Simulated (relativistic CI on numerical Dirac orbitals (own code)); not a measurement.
**Inner-shell lines of Cf⁸⁰⁺**

Calculated at this level of theory: Dirac-Coulomb-Breit CI, separate exchange-only KLI orbitals for each configuration, a model potential for QED, valence Slater integrals scaled by 0.9 (own radial code, finite nucleus).

CI space (outside the closed core 1s2 2s2 3s2 3p6): 2p6, 2p5.3d, 2p5.4s, 2p5.4d. Levels of other configurations are missing.

The table holds the strongest lines. The upper levels have an inner-shell vacancy. Auger decay, open to those above the ionisation limit, is not computed, and radiative decays to configurations outside the model are missing too. Absolute energies can be off by a few tenths of a per cent, and at this charge the scaling can make term splittings too narrow, so close lines can change order. LS names give the leading component, which can be well under half, for lower levels too. Brackets number the levels in order of energy.

```json
{"λ (Å)": "0.772388", "Upper": "2p5.3d 3P°_1 [4]", "Lower": "2p6 1S_0 [1]", "A (s⁻¹)": "5.76e+14", "gA (s⁻¹)": "1.73e+15"}
{"λ (Å)": "0.756428", "Upper": "2p5.3d 1P°_1 [9]", "Lower": "2p6 1S_0 [1]", "A (s⁻¹)": "8.21e+15", "gA (s⁻¹)": "2.46e+16"}
{"λ (Å)": "0.613458", "Upper": "2p5.4s 1P°_1 [11]", "Lower": "2p6 1S_0 [1]", "A (s⁻¹)": "2.09e+14", "gA (s⁻¹)": "6.27e+14"}
{"λ (Å)": "0.588955", "Upper": "2p5.4d 3P°_1 [14]", "Lower": "2p6 1S_0 [1]", "A (s⁻¹)": "2.01e+14", "gA (s⁻¹)": "6.03e+14"}
{"λ (Å)": "0.585347", "Upper": "2p5.4d 1P°_1 [19]", "Lower": "2p6 1S_0 [1]", "A (s⁻¹)": "2.00e+15", "gA (s⁻¹)": "5.99e+15"}
{"λ (Å)": "0.580464", "Upper": "2p5.3d 3D°_1 [21]", "Lower": "2p6 1S_0 [1]", "A (s⁻¹)": "6.29e+15", "gA (s⁻¹)": "1.89e+16"}
{"λ (Å)": "0.486277", "Upper": "2p5.4s 3P°_1 [25]", "Lower": "2p6 1S_0 [1]", "A (s⁻¹)": "5.65e+13", "gA (s⁻¹)": "1.70e+14"}
{"λ (Å)": "0.470557", "Upper": "2p5.4d 3D°_1 [27]", "Lower": "2p6 1S_0 [1]", "A (s⁻¹)": "2.05e+15", "gA (s⁻¹)": "6.14e+15"}
```

The calculation behind this took 0.19 s (wall time) on one thread (processor not recorded).
